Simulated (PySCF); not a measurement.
Fr⁶⁰⁺: ionisation energy

Fr⁶⁰⁺ [Ar] 3d9 (2D) → Fr⁶¹⁺ [Ar] 3d8 (3F), as a difference of total energies. Calculation: PySCF 2.14, in an uncontracted even-tempered set (17 s from 16 bohr⁻², ratio 2.5; 13 p from 21 bohr⁻², ratio 2.5; 7 d from 21 bohr⁻², ratio 2.5; 4 f from 87 bohr⁻², ratio 2.7; 3 g from 130 bohr⁻², ratio 2.7); scalar relativity by spin-free X2C-1e. Correlated levels: outer shells: [Ne] frozen; virtual orbitals above 40 to 60 times the deepest correlated orbital energy dropped. The calculations carry no spin-orbit coupling.

```csv
method,ionisation energy (eV)
UHF,6577.6
LDA,6576.7
PBE,6575.4
PBE0,6576.6
r2SCAN,6575.1
revPBE,6575.3
PBEsol,6575.5
MP2 (outer shells),6579.4
SCS-MP2 (outer shells),6579.1
```

Spin-orbit coupling is strong in these open shells (close to jj coupling). The scalar numbers leave it out and a first-order estimate fails, so it can dominate the gap to the real levels.

Breit and QED terms and the two-electron picture change are absent.

For comparison: 6516 ± 10 eV (theoretical estimate listed by NIST; NIST Atomic Spectra Database, ionization energies).
